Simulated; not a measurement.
The numbers below are computed, except where a source is named.
At XIII, 73 electrons, occupied as [Xe] 4f14 5d4 6p1 (not the ground configuration). Level of theory: scalar-relativistic Kohn-Sham, exchange-only r2SCAN, spin-polarised, spherical densities, finite nucleus; open shells are filled with parallel spins first (spin-orbit coupling, left out, can overturn this in heavy ions); meta-GGA in the generalised Kohn-Sham scheme; Fermi nuclear charge, rms radius 5.5391 fm (a radial shooting solver on a logarithmic mesh with Libxc functionals).

Local quantities along the radius. ELF = 1/(1 + alpha^2) is the electron localisation function; alpha = (tau - tau_W)/tau_unif compares the Pauli kinetic energy density with that of the uniform gas (summed over spins); r v_xc is r times the local exchange-correlation potential of spin up (hartree bohr, multiplicative part alone). tau is taken from the large components.

r (bohr)    ELF    alpha    r v_xc
0.001217  0.999  0.02373   -0.1833
0.001624  0.999  0.02708   -0.2170
0.002165  0.999  0.03226   -0.2588
0.002888  0.998  0.04059   -0.3091
0.003852  0.997  0.05473   -0.3679
0.005138  0.994  0.08047   -0.4343
0.006853  0.983   0.1316   -0.5075
0.00914   0.944   0.2431   -0.5878
0.01219   0.801   0.4985   -0.6440
0.01626   0.500    1.000   -0.5709
0.02169   0.334    1.411   -0.6602
0.02892   0.464    1.076   -0.7798
0.03858   0.697   0.6594   -0.9951
0.05145   0.721   0.6217    -1.088
0.06862   0.468    1.066    -1.031
0.09153   0.371    1.303    -1.050
0.1221    0.649   0.7347    -1.451
0.1628    0.658   0.7203    -1.470
0.2172    0.302    1.519    -1.208
0.2896    0.541   0.9216    -1.641
0.3863    0.712   0.6353    -1.804
0.5152    0.449    1.108    -1.384
0.6872    0.401    1.222    -1.404
0.9166    0.682   0.6829    -1.494
1.222     0.423    1.167   -0.9990
1.63      0.176    2.165   -0.8017
2.175     0.196    2.027   -0.5817
2.9       0.031    5.620  -0.08016
3.869     0.000    68.74  -0.03302

On this mesh the ELF has minima near r = 0.022, 0.079, 0.22, 0.60 bohr, which separate the shells, and maxima near 0.045 (0.74), 0.14 (0.71), 0.39 (0.71), 0.92 (0.68), 1.9 (0.20).

Timing: the calculation behind this took 0.27 s (wall time) on one thread (processor not recorded).
